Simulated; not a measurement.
Cu(IH)(SH) (C3H5CuN2S). Charge 0, multiplicity 3. Geometry r2SCAN-D4/def2-SVP, that of the neutral singlet; atoms count from 1.

Cartesian coordinates in Å:
```
Cu -0.062 0.414 2.089
C -0.060 -0.011 0.276
N -0.760 -0.990 -0.368
C -0.517 -1.023 -1.729
C 0.373 -0.020 -1.975
N 0.629 0.569 -0.750
H -1.385 -1.617 0.126
H -0.987 -1.738 -2.399
H 0.834 0.312 -2.902
H 1.257 1.350 -0.602
S -0.101 0.865 4.185
H 0.778 1.888 4.051
```

At PBE0-D4/def2-TZVP a singlet of charge 0 lies 3.87 eV below the triplet at the same geometry.

Estimate the Mulliken populations from the PBE0/def2-TZVP orbitals of the program.


| atom | charge (e) | spin (α − β) | d electrons |
| --- | --- | --- | --- |
| Cu1 | 0.11 | 0.42 | 9.52 |
| C2 | -0.22 | 0.71 | – |
| N3 | -0.21 | 0.16 | – |
| C4 | -0.08 | 0.07 | – |
| C5 | -0.08 | 0.08 | – |
| N6 | -0.21 | 0.16 | – |
| H7 | 0.23 | -0.01 | – |
| H8 | 0.15 | 0.00 | – |
| H9 | 0.15 | 0.00 | – |
| H10 | 0.23 | -0.01 | – |
| S11 | -0.24 | 0.44 | – |
| H12 | 0.17 | -0.01 | – |
Mulliken values depend strongly on the basis.

Where does the spin sit?

Summed by element: Cu 0.42, C 0.86, N 0.32, H -0.04, S 0.44, of 2 unpaired in all. Largest on single atoms: C2 0.71, S11 0.44, Cu1 0.42.

And the Mayer bond orders between heavy atoms (over 0.3)?

Cu1–C2 1.07 (1.86 Å); Cu1–S11 1.13 (2.14 Å); C2–N3 0.99 (1.37 Å); C2–N6 0.98 (1.37 Å); N3–C4 1.17 (1.38 Å); C4–C5 1.65 (1.36 Å); C5–N6 1.17 (1.38 Å).
